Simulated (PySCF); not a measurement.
Computed properties of Al(H)2(F)(HNMe2) (C2H9AlFN), SMILES CNC.[AlH2][F] (of its parts, which are bonded in the computed structure), neutral, multiplicity 1

Al(H)2(F)(HNMe2) (C2H9AlFN), SMILES N(C)C.[AlH2][F] (of its parts, which are bonded in the computed structure), neutral, multiplicity 1. Geometry optimised at B3LYP-D3(BJ)/def2-SVP. The structure was generated by enumeration; whether it is a known compound was not checked. The values are those of a single conformer. All values are computed for the isolated molecule unless a solvent is named; none is compared with measurement here.

**Structure.** All 36 harmonic modes at B3LYP-D3(BJ)/def2-SVP (PySCF) are real, so it is a minimum.

**Vibrations.** The strongest infrared lines (harmonic, unscaled, degenerate partners summed) lie at 1885 cm⁻¹ (329 km/mol, H 95 %), 738 cm⁻¹ (283 km/mol, H 75 %, F 17 %), 819 cm⁻¹ (255 km/mol, H 42 %, Al 34 %, F 24 %). The softest mode is at 62 cm⁻¹ and the zero-point energy is 70.5 kcal/mol.

**Electronic structure.** B3LYP/def2-TZVP (PySCF) places the frontier levels at -7.34 and -0.05 eV, a gap of 7.29 eV, and gives a dipole moment of 5.61 D and a mean polarisability of 60.2 bohr³. PBE/def2-TZVP (PySCF) at the same geometry gives -6.21 and -0.58 eV, so its gap is 1.66 eV narrower. An orbital gap is neither the optical nor the fundamental gap.

**Excitations.** TDDFT-ωB97X/def2-SVPD (PySCF) has S1 at 7.19 eV (172 nm, f = 0.010, weak); the most intense of the 10 singlets computed lies at 9.27 eV (f = 0.40). T1 (TDA) is at 6.85 eV. TDDFT-PBE/def2-SVPD (PySCF) puts S1 at 5.51 eV. No vertical singlet excitation falls in the visible range (under 3.1 eV).

**NMR.** GIAO shifts at HF/pcSseg-1 (PySCF) (non-relativistic, atoms alike by connectivity averaged): ¹³C at 35.7 ppm against TMS; ¹H from 1.6 to 3.8 ppm against TMS; ¹⁹F at -169.7 ppm against CFCl3.
